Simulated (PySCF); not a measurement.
Isomers of C4H11NOSi3, mass 173.015 u with the commonest isotopes. Method: PBE0/pcSseg-1 in PySCF (dipole) on a GFN2-xTB geometry, gas phase. One conformer each, none proved a minimum here; rigid rotors.

Problem. Order these by dipole moment, smallest first.
A. `[CH2:1]=[C:2]1[CH:3]=[CH:4][O:5][Si@@H:6]1[N:7]([SiH3:8])[SiH3:9]` with O5–Si6–N7–Si8 -16°
B. `[CH3:1][O:2][CH2:3][Si:4]1([C:5]#[N:6])[SiH2:7][CH2:8][SiH2:9]1` with C1–O2–C3–Si4 179°, O2–C3–Si4–C5 180°
C. `[CH3:1][C@@:2]([C:3]#[N:4])([CH:5]=[O:6])[SiH:7]([SiH3:8])[SiH3:9]` with C1–C2–C5–O6 178°, C1–C2–Si7–Si8 53°
D. `[CH3:1][O:2][C@@H:3]1[SiH2:4][SiH2:5][C@@H:6]([C:7]#[N:8])[SiH2:9]1` with C1–O2–C3–Si4 -94°, O2–C3–Si4–Si5 -84°, C3–Si4–Si5–C6 -2°, Si4–Si5–C6–C7 -146°, Si5–C6–Si9–C3 39°
E. `[CH3:1]/[N:2]=[CH:3]\[C@@H:4]1[SiH2:5][SiH2:6][SiH2:7][C:8]1=[O:9]` with N2–C3–C4–Si5 -97°, C3–C4–Si5–Si6 -79°, C4–Si5–Si6–Si7 -16°, Si5–Si6–Si7–C8 -6°, Si6–Si7–C8–O9 -134°

Solution. A (0.76 D), E (2.39 D), B (4.26 D), C (4.46 D), D (5.78 D).

Problem. Order these by rotational constant A, smallest first.
A. `[CH3:1]/[N:2]=[CH:3]\[C@@H:4]1[SiH2:5][SiH2:6][SiH2:7][C:8]1=[O:9]` with N2–C3–C4–Si5 -97°, C3–C4–Si5–Si6 -79°, C4–Si5–Si6–Si7 -16°, Si5–Si6–Si7–C8 -6°, Si6–Si7–C8–O9 -134°
B. `[CH3:1][O:2][CH2:3][Si:4]1([C:5]#[N:6])[SiH2:7][CH2:8][SiH2:9]1` with C1–O2–C3–Si4 179°, O2–C3–Si4–C5 180°
C. `[NH2:1][C:2](=[O:3])[C:4]1=[CH:5][SiH2:6][C:7]1([SiH3:8])[SiH3:9]` with H–N1–C2–O3 180° and 1°, N1–C2–C4–C5 33°
D. `[CH2:1]=[C:2]1[CH:3]=[CH:4][O:5][Si@@H:6]1[N:7]([SiH3:8])[SiH3:9]` with O5–Si6–N7–Si8 -16°
E. `[CH3:1][O:2][C@@H:3]1[SiH2:4][SiH2:5][C@@H:6]([C:7]#[N:8])[SiH2:9]1` with C1–O2–C3–Si4 -94°, O2–C3–Si4–Si5 -84°, C3–Si4–Si5–C6 -2°, Si4–Si5–C6–C7 -146°, Si5–C6–Si9–C3 39°
F. `[CH3:1][C@@:2]([C:3]#[N:4])([CH:5]=[O:6])[SiH:7]([SiH3:8])[SiH3:9]` with C1–C2–C5–O6 178°, C1–C2–Si7–Si8 53°

Solution. B (934.5 MHz), F (1084 MHz), C (1158 MHz), A (1339 MHz), D (1468 MHz), E (1576 MHz).

Problem. Order these by out-of-plane moment Σ m c² = (Ia + Ib − Ic)/2, smallest first.
A. `[CH3:1][O:2][C@@H:3]1[SiH2:4][SiH2:5][C@@H:6]([C:7]#[N:8])[SiH2:9]1` with C1–O2–C3–Si4 -94°, O2–C3–Si4–Si5 -84°, C3–Si4–Si5–C6 -2°, Si4–Si5–C6–C7 -146°, Si5–C6–Si9–C3 39°
B. `[CH3:1]/[N:2]=[CH:3]\[C@@H:4]1[SiH2:5][SiH2:6][SiH2:7][C:8]1=[O:9]` with N2–C3–C4–Si5 -97°, C3–C4–Si5–Si6 -79°, C4–Si5–Si6–Si7 -16°, Si5–Si6–Si7–C8 -6°, Si6–Si7–C8–O9 -134°
C. `[NH2:1][C:2](=[O:3])[C:4]1=[CH:5][SiH2:6][C:7]1([SiH3:8])[SiH3:9]` with H–N1–C2–O3 180° and 1°, N1–C2–C4–C5 33°
D. `[CH2:1]=[C:2]1[CH:3]=[CH:4][O:5][Si@@H:6]1[N:7]([SiH3:8])[SiH3:9]` with O5–Si6–N7–Si8 -16°
E. `[CH3:1][O:2][CH2:3][Si:4]1([C:5]#[N:6])[SiH2:7][CH2:8][SiH2:9]1` with C1–O2–C3–Si4 179°, O2–C3–Si4–C5 180°
F. `[CH3:1][C@@:2]([C:3]#[N:4])([CH:5]=[O:6])[SiH:7]([SiH3:8])[SiH3:9]` with C1–C2–C5–O6 178°, C1–C2–Si7–Si8 53°

Solution. A (70.33 u·Å²), D (74.62 u·Å²), B (118.71 u·Å²), F (141.90 u·Å²), E (158.40 u·Å²), C (171.40 u·Å²).

```json
{"SMILES": "C[C@@](C#N)(C=O)[SiH]([SiH3])[SiH3]", "point group": "C1", "Ia (u·Å²)": "466.13", "Ib (u·Å²)": "566.36", "Ic (u·Å²)": "748.69", "κ": "0.06", "μa (D)": "1.68", "μb (D)": "1.04", "μc (D)": "4.00"}
{"SMILES": "CO[C@@H]1[SiH2][SiH2][C@@H](C#N)[SiH2]1", "point group": "C1", "Ia (u·Å²)": "320.62", "Ib (u·Å²)": "718.27", "Ic (u·Å²)": "898.24", "κ": "-0.72", "μa (D)": "5.74", "μb (D)": "0.70", "μc (D)": "0.18"}
{"SMILES": "COC[Si]1(C#N)[SiH2]C[SiH2]1", "point group": "–", "Ia (u·Å²)": "540.78", "Ib (u·Å²)": "623.28", "Ic (u·Å²)": "847.28", "κ": "0.27", "μa (D)": "3.00", "μb (D)": "3.03", "μc (D)": "0.01"}
{"SMILES": "C/N=C\\[C@@H]1[SiH2][SiH2][SiH2]C1=O", "point group": "C1", "Ia (u·Å²)": "377.31", "Ib (u·Å²)": "676.82", "Ic (u·Å²)": "816.72", "κ": "-0.65", "μa (D)": "0.83", "μb (D)": "2.23", "μc (D)": "0.27"}
{"SMILES": "NC(=O)C1=C[SiH2]C1([SiH3])[SiH3]", "point group": "C1", "Ia (u·Å²)": "436.48", "Ib (u·Å²)": "561.81", "Ic (u·Å²)": "655.49", "κ": "-0.34", "μa (D)": "1.10", "μb (D)": "3.92", "μc (D)": "1.06"}
{"SMILES": "C=C1C=CO[Si@@H]1N([SiH3])[SiH3]", "point group": "C1", "Ia (u·Å²)": "344.37", "Ib (u·Å²)": "616.02", "Ic (u·Å²)": "811.16", "κ": "-0.53", "μa (D)": "0.04", "μb (D)": "0.47", "μc (D)": "0.60"}
```

Timing: 6 timed runs behind this (PBE0/pcSseg-1 NMR shielding; inputs of 20 atoms) took 59 s to 1.7 min of wall time each (median 67 s), on one thread of various Arm Neoverse and Intel Xeon processors. The hosts were shared with other jobs, which can slow a run.
